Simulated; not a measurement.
Cm2+, configuration [Rn] 5f6 6d2 (not the ground configuration). All-electron calculation, scalar-relativistic Kohn-Sham, LDA (Slater exchange, Perdew-Wang correlation), spin-polarised, spherical densities, point nucleus; open shells are filled with parallel spins first (spin-orbit coupling, left out, can overturn this in heavy ions). Program: a radial shooting solver on a logarithmic mesh with Libxc functionals.

Normalised radial functions P(r) = r R(r), r in bohr:

r,6p up
0.00061,0.0012
0.0008333,0.0020
0.001129,0.0033
0.001543,0.0053
0.002091,0.0086
0.002857,0.0140
0.003872,0.0222
0.005289,0.0351
0.007168,0.0539
0.009793,0.0809
0.01327,0.1144
0.01799,0.1504
0.02457,0.1765
0.0333,0.1672
0.0455,0.0930
0.06166,-0.0487
0.08424,-0.2043
0.1142,-0.2305
0.156,-0.0221
0.2114,0.2741
0.2888,0.2905
0.3914,-0.1173
0.5347,-0.4938
0.7246,-0.2499
0.99,0.4614
1.342,0.9104
1.833,0.8020
2.484,0.4258
3.394,0.1316
4.599,0.0225
6.283,0.0016
8.516,0.0000

6p up: eigenvalue -43.756 eV, 4 radial nodes at r = 0.0562, 0.159, 0.365, 0.815 bohr, <r> = 1.63 bohr, 90 % of the charge inside 2.35 bohr.

The calculation behind this took 0.42 s of wall time on one thread (processor not recorded).
